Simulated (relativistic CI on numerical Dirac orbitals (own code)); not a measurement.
**Sensitivity of the levels of Mc82+ to α and to the nuclear radius**

Method of calculation: Dirac-Coulomb-Breit CI, orbitals from a KLI potential per configuration, derivatives by finite differences, unscaled Slater integrals, QED left out (own radial code, finite nucleus).

CI space (outside the closed core [Ar] 3d10): 4s2.4p3, 4s2.4p2.4d, 4s.4p4, 4s2.4p.4d2, 4s2.4p2.4f, 4p5, 4s.4p3.4d, 4s2.4p.4f2. Levels of other configurations are missing.

With x = (α/α₀)² − 1 an excitation energy changes as ω = ω₀ + qx; K = 2q/ω₀ is the relative enhancement. Terms are leading LS components, so labels can repeat. The field-shift factor is F = δν/δ⟨r²⟩ for the transition from the lowest level.

Lowest level 4s2.4p3 2P°_3/2.

| Level | ω₀ (cm⁻¹) | q (cm⁻¹) | F (GHz/fm²) |
| --- | --- | --- | --- |
| 4s2.4p2.4d 2D_3/2 | 2537905 | 241700 | 779 |
| 4s2.4p2.4d 2D_5/2 | 4219453 | 1.911e+06 | 1330 |
| 4s2.4p2.4f 2F°_5/2 | 6874701 | 1.917e+06 | 1940 |
| 4s2.4p2.4f 2F°_7/2 | 7415769 | 2.393e+06 | 2220 |
| 4s2.4p3 4S°_3/2 | 8910287 | 1.647e+07 | -40300 |
| 4s2.4p3 2D°_5/2 | 8982152 | 1.643e+07 | -40200 |
| 4s2.4p3 2P°_1/2 | 9089244 | 1.646e+07 | -40200 |
| 4s.4p4 4P_5/2 | 10760337 | 1.659e+07 | -156000 |
| 4s.4p4 2S_1/2 | 11001944 | 1.658e+07 | -152000 |
| 4s.4p4 2P_3/2 | 11008718 | 1.655e+07 | -144000 |
| 4s2.4p2.4d 4F_5/2 | 11430656 | 1.669e+07 | -39700 |
| 4s2.4p2.4d 4D_1/2 | 11449127 | 1.671e+07 | -39900 |
| 4s2.4p2.4d 4F_3/2 | 11450685 | 1.67e+07 | -41500 |
| 4s2.4p2.4d 2G_7/2 | 11512635 | 1.668e+07 | -39300 |
| 4s2.4p2.4d 2D_5/2 | 11752262 | 1.667e+07 | -40700 |
| 4s2.4p2.4d 2D_3/2 | 11796558 | 1.662e+07 | -50100 |
| 4s2.4p2.4d 2P_1/2 | 11805994 | 1.665e+07 | -44600 |
| 4s2.4p2.4d 4D_7/2 | 12982173 | 1.837e+07 | -38800 |
| 4s2.4p2.4d 2G_9/2 | 13070068 | 1.833e+07 | -38700 |
| 4s2.4p2.4d 2P_3/2 | 13103840 | 1.837e+07 | -39200 |
| 4s2.4p2.4d 2F_5/2 | 13132710 | 1.837e+07 | -38900 |
| 4s.4p3.4d 4D°_5/2 | 13248338 | 1.686e+07 | -157000 |
| 4s.4p3.4d 4D°_3/2 | 13256563 | 1.686e+07 | -157000 |

At this charge energies of transitions that change n are usually good to better than 1 %, and those within a shell (Δn = 0) to a few per cent.

Task: Which transition from the lowest level has the largest |K|?

Result: 4s2.4p3 4S°_3/2 at 8910287 cm⁻¹, K = 3.7.
